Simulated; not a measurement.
A nudged elastic band was laid between two geometries of C2H7BOSi (12 atoms, charge 0, multiplicity 1).

The calculation used RKS B3LYP-D4/def2-SVP.

```yaml
movable_images: 9
climbing_image: yes
spring: 5.0 eV/Å²
optimiser: quadratic models (default)
start_path: IDPP
force_threshold: 0.05 eV/Å
iteration_limit: 38
end_points: relaxed
```

Image 0:

```xyz
12
Properties=species:S:1:pos:R:3
O -1.321 0.299 1.532
C -0.105 0.264 0.813
C 0.195 -1.148 0.261
B 0.906 -0.827 -1.102
Si 0.103 1.036 -0.970
H -1.507 1.215 1.773
H 0.751 0.579 1.448
H -0.773 -1.548 -0.134
H 0.562 -1.908 0.973
H 1.603 -1.527 -1.787
H -1.213 1.199 -1.663
H 0.876 2.310 -1.111
```

Image 10:

```xyz
12
Properties=species:S:1:pos:R:3
O -1.093 0.534 1.748
C -0.011 0.301 0.879
C 0.131 -1.121 0.254
B 0.873 -0.786 -1.094
Si 0.209 1.124 -0.873
H -1.904 0.551 1.224
H 0.900 0.504 1.469
H -0.867 -1.434 -0.142
H 0.455 -1.937 0.923
H 1.525 -1.497 -1.811
H -1.135 1.320 -1.509
H 0.994 2.385 -1.033
```

Question: What changes between the two ends?

Answer: No bond is made or broken. The dihedral H6–O1–C2–Si5 goes from -68 to 42°.

Question: Give the energies along the band, and the barrier.

Answer: It converged. The highest image is number 5 of 0 to 10, 0.035 eV above the first end and 0.041 eV above the last; the last end lies 0.006 eV below the first. A vibrational analysis at the climbing image gives one clearly imaginary mode, 276i cm⁻¹: a first-order saddle point.

```
image  path coordinate (Å)  energy (eV)  dihedral H6–O1–C2–Si5 (°)
    0                 0.00        0.000                        -68
    1                 0.13        0.003                        -60
    2                 0.26        0.011                        -49
    3                 0.39        0.022                        -38
    4                 0.53        0.032                        -25
    5                 0.66        0.035                        -12
    6                 0.78        0.030                          0
    7                 0.91        0.018                         13
    8                 1.04        0.006                         24
    9                 1.17       -0.003                         34
   10                 1.30       -0.006                         42
```

Question: What is the geometry of the highest image?

Answer: 
```xyz
12
Properties=species:S:1:pos:R:3
O -1.179 0.362 1.693
C -0.040 0.246 0.866
C 0.171 -1.162 0.241
B 0.879 -0.806 -1.114
Si 0.152 1.078 -0.880
H -1.751 1.058 1.353
H 0.867 0.490 1.457
H -0.822 -1.507 -0.141
H 0.528 -1.965 0.909
H 1.540 -1.489 -1.850
H -1.194 1.287 -1.507
H 0.925 2.353 -0.993
```

Question: What are the harmonic wavenumbers there?

Answer: 276i, 153, 258, 359, 401, 416, 497, 563, 646, 693, 739, 812, 833, 927, 941, 989, 1068, 1116, 1140, 1226, 1297, 1359, 1372, 2176, 2200, 2651, 2917, 2972, 3065, 3851 cm⁻¹.

Time of the run: 2.1 min on 2 threads of Arm Neoverse V2 (shared host), peak memory 0.25 GiB.
